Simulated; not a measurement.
Molecular dynamics of Li27CO2

Input:

```yaml
accuracy: low
crystal:
  lattice:
    - [10.47, 0.0, 0.0]
    - [5.235, 7.403408, 0.0]
    - [0.0, 0.0, 17.935605]
  atoms:
    - { symbol: Li, position: [0.0, 0.0, 0.055755] }
    - { symbol: Li, position: [0.3333333, 0.0, 0.055755] }
    - { symbol: Li, position: [0.6666667, 0.0, 0.055755] }
    - { symbol: Li, position: [0.0, 0.3333333, 0.055755] }
    - { symbol: Li, position: [0.3333333, 0.3333333, 0.055755] }
    - { symbol: Li, position: [0.6666667, 0.3333333, 0.055755] }
    - { symbol: Li, position: [0.0, 0.6666667, 0.055755] }
    - { symbol: Li, position: [0.3333333, 0.6666667, 0.055755] }
    - { symbol: Li, position: [0.6666667, 0.6666667, 0.055755] }
    - { symbol: Li, position: [-0.1666667, 0.3333333, 0.1933474] }
    - { symbol: Li, position: [0.1666667, 0.3333333, 0.1933474] }
    - { symbol: Li, position: [0.5, 0.3333333, 0.1933474] }
    - { symbol: Li, position: [-0.1666667, 0.6666667, 0.1933474] }
    - { symbol: Li, position: [0.1666667, 0.6666667, 0.1933474] }
    - { symbol: Li, position: [0.5, 0.6666667, 0.1933474] }
    - { symbol: Li, position: [-0.1666667, 1.0, 0.1933474] }
    - { symbol: Li, position: [0.1666667, 1.0, 0.1933474] }
    - { symbol: Li, position: [0.5, 1.0, 0.1933474] }
    - { symbol: Li, position: [0.0, 0.0, 0.3309398] }
    - { symbol: Li, position: [0.3333333, 0.0, 0.3309398] }
    - { symbol: Li, position: [0.6666667, 0.0, 0.3309398] }
    - { symbol: Li, position: [0.0, 0.3333333, 0.3309398] }
    - { symbol: Li, position: [0.3333333, 0.3333333, 0.3309398] }
    - { symbol: Li, position: [0.6666667, 0.3333333, 0.3309398] }
    - { symbol: Li, position: [0.0, 0.6666667, 0.3309398] }
    - { symbol: Li, position: [0.3333333, 0.6666667, 0.3309398] }
    - { symbol: Li, position: [0.6666667, 0.6666667, 0.3309398] }
    - { symbol: C, position: [0.3260353, 0.6767946, 0.6246653] }
    - { symbol: O, position: [0.3093899, 0.8159689, 0.6302408] }
    - { symbol: O, position: [0.3426806, 0.5376203, 0.6302408] }
basis:
  ecutwfc: 420.0
kpoints:
  mp_grid: { grid: [2, 2, 1] }
hamiltonian:
  xc: pbe
  dispersion: d3bj
scf:
  occupations: { method: fermi_dirac, width: 0.15 }
  lower_state_search: "off"
md:
  timestep: 1
  n_steps: 180
  ensemble: nve
  initial_velocities: zero
  seed: 130641
  initial_site_velocities:
    - { site: 27, velocity: [0.016485, 0.0, -0.019646] }
    - { site: 28, velocity: [0.016485, 0.0, -0.019646] }
    - { site: 29, velocity: [0.016485, 0.0, -0.019646] }
  constraints: [{ sites: [0, 1, 2, 3, 4, 5, 6, 7, 8] }]
```

Run as:

```bash
$ dft run input.yaml --threads 2 --pin off --max-ram 5120MiB --backend cpu --events-out ev --progress --plain --runs-dir out
```

It starts from an unrelaxed structure (largest force component 1.30 eV/Å).

Output, in part (step lines):

```
md step     0: t =     0.00 fs  T =   552.6 K  F+E_penalty+E_count = -6910.09542192 eV  E_kin = 1.500001 eV  conserved = -6908.59542069 eV  (11 SCF iters)
md step     1: t =     1.00 fs  T =   553.2 K  F+E_penalty+E_count = -6910.09700673 eV  E_kin = 1.501580 eV  conserved = -6908.59542637 eV  (7 SCF iters)
md step     2: t =     2.00 fs  T =   554.5 K  F+E_penalty+E_count = -6910.10064421 eV  E_kin = 1.505203 eV  conserved = -6908.59544141 eV  (7 SCF iters)
md step     3: t =     3.00 fs  T =   556.5 K  F+E_penalty+E_count = -6910.10612715 eV  E_kin = 1.510664 eV  conserved = -6908.59546312 eV  (7 SCF iters)
md step     4: t =     4.00 fs  T =   559.1 K  F+E_penalty+E_count = -6910.11314172 eV  E_kin = 1.517653 eV  conserved = -6908.59548827 eV  (8 SCF iters)
md step     5: t =     5.00 fs  T =   562.1 K  F+E_penalty+E_count = -6910.12130194 eV  E_kin = 1.525788 eV  conserved = -6908.59551444 eV  (3 SCF iters)
md step     6: t =     6.00 fs  T =   565.4 K  F+E_penalty+E_count = -6910.13018790 eV  E_kin = 1.534647 eV  conserved = -6908.59554054 eV  (3 SCF iters)
md step     7: t =     7.00 fs  T =   568.7 K  F+E_penalty+E_count = -6910.13937960 eV  E_kin = 1.543816 eV  conserved = -6908.59556403 eV  (2 SCF iters)
[... lines left out ...]
md step   180: t =   180.00 fs  T =   572.2 K  F+E_penalty+E_count = -6910.14890483 eV  E_kin = 1.553318 eV  conserved = -6908.59558711 eV  (7 SCF iters)
```

The steps, from the saved trajectory:

```
time (fs)  T (K)  potential energy less start (eV)  conserved less start (meV/atom)
        0    553                             0.000                             0.00
        6    565                            -0.035                             0.00
       12    583                            -0.082                            -0.01
       18    583                            -0.083                            -0.01
       24    577                            -0.067                             0.00
       30    590                            -0.101                             0.00
       36    614                            -0.166                            -0.01
       42    625                            -0.198                            -0.01
       48    620                            -0.184                             0.00
       54    626                            -0.200                             0.00
       60    643                            -0.246                             0.00
       66    664                            -0.303                            -0.01
       72    662                            -0.298                             0.00
       78    664                            -0.304                            -0.01
       84    668                            -0.314                             0.00
       90    687                            -0.366                            -0.01
       96    685                            -0.361                            -0.01
      102    678                            -0.340                            -0.01
      108    664                            -0.303                             0.00
      114    663                            -0.299                            -0.01
      120    665                            -0.305                            -0.01
      126    657                            -0.284                             0.00
      132    650                            -0.265                            -0.01
      138    633                            -0.219                             0.00
      144    636                            -0.226                            -0.01
      150    628                            -0.205                             0.00
      156    628                            -0.205                            -0.01
      162    607                            -0.148                             0.00
      168    596                            -0.118                            -0.01
      174    580                            -0.073                             0.00
      180    572                            -0.053                            -0.01
```

All steps were run. The conserved energy stayed within 0.012 meV per atom of its start (net change -0.0055 meV per atom), so the integration is sound. A run of 0.18 ps of so small a system gives no equilibrium averages. Limits of this set-up: coarse k mesh, slab without dipole correction, odd electron count without spin, a typed lattice constant that wasn't relaxed here, low accuracy level.

Mean squared displacements from the first frame to the last: Li 0.24 Å², C 22.35 Å², O 22.35 Å².

Last frame:

```xyz
30
Lattice="10.4700 0.0000 0.0000 5.2350 7.4034 0.0000 0.0000 0.0000 17.9356" Properties=species:S:1:pos:R:3
Li 0.000 0.000 1.000
Li 3.490 0.000 1.000
Li 6.980 0.000 1.000
Li 1.745 2.468 1.000
Li 5.235 2.468 1.000
Li 8.725 2.468 1.000
Li 3.490 4.936 1.000
Li 6.980 4.936 1.000
Li 10.470 4.936 1.000
Li -0.018 2.462 3.116
Li 3.480 2.469 3.098
Li 7.002 2.458 3.123
Li 1.768 4.940 3.068
Li 5.231 4.936 3.086
Li 8.714 4.932 3.094
Li 3.488 7.405 3.112
Li 7.001 7.407 3.116
Li 10.453 7.409 3.101
Li 0.006 -0.007 5.181
Li 3.485 -0.010 5.214
Li 6.992 -0.002 5.182
Li 1.747 2.476 5.178
Li 5.221 2.465 5.156
Li 8.743 2.508 5.272
Li 3.491 4.927 5.160
Li 6.959 4.934 5.148
Li 10.536 4.962 4.999
C 9.905 5.008 7.508
O 10.478 6.046 7.606
O 9.357 3.960 7.630
```

Run time: 27 min on 2 threads of Intel(R) Xeon(R) Platinum 8259CL CPU @ 2.50GHz (Skylake/Cascade Lake), with other jobs on the host, peak memory 2.4 GiB.
